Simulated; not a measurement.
# A barrier at the coupled-cluster level

Start structure (Si2H5SBr, closed shell), relaxed at PBE0-D4/def2-TZVP:

Si1  (-0.530, -0.525, -0.717)
Br2  (0.971, -1.323, -2.168)
S3  (-1.222, -2.012, 0.640)
H4  (-0.075, -2.063, 1.340)
H5  (-1.737, -0.156, -1.494)
Si6  (0.483, 1.249, 0.413)
H7  (1.043, 2.229, -0.552)
H8  (1.578, 0.683, 1.244)
H9  (-0.511, 1.917, 1.294)
(Å)

The step: Si₂H₅SBr ([SiH3][SiH]([SH])[Br]) → Si₂H₄S ([SiH3][SiH][S]) + HBr; bonds formed: Br2–H4; bonds broken: Si1–Br2, S3–H4. Basis: def2-TZVPP and def2-QZVPP; cores frozen in the correlated methods. Filled d shells of the heavier atoms are correlated. The def2 sets are not built for correlating such inner shells, so the correlated values are less sure here. Extrapolation: Hartree–Fock as exp(−7.88 √X), correlation as X^−2.97. Energies below are by CCSD(T) at an estimated basis limit (MP2 extrapolated from triple and quadruple zeta, plus CCSD(T) − MP2 in triple zeta).

(1) What are the electronic barrier and the energy of the step, from the start structure to the end structure? (An estimate is asked for; the value comes from the calculation.)

The T1 diagnostic stays at or below 0.015.

Results:

(1) Computed: Barrier 2.082 eV; step energy 1.952 eV (uphill); reverse barrier, their difference, 0.129 eV. Barrier and step energy count from the start structure, the reverse barrier from the end structure.

The saddle point: One imaginary mode of 177i cm⁻¹.
```csv
pair,start (Å),saddle (Å),end (Å)
Br2–H4,3.73,1.50,1.43
Si1–Br2,2.23,2.82,3.05
S3–H4,1.34,2.14,3.09
```

Zero-point energy (harmonic, PBE0-D4): ZPE is 1.220 eV at the start and 1.116 eV at the saddle, so the barrier goes from 2.082 to 1.977 eV.

Labels in which every atom is bracketed show which atoms are joined, not bond orders.

For scale, one of the runs: CCSD(T)/def2-TZVPP, 244 basis functions, launched by `dft run in.yaml --threads 8 --pin off --events-out ev --progress --plain --max-ram 19148MiB`. The run took 90 s on 8 CPU threads of an Arm Neoverse V1 (shared host), with 4.4 GiB of host memory at its peak.
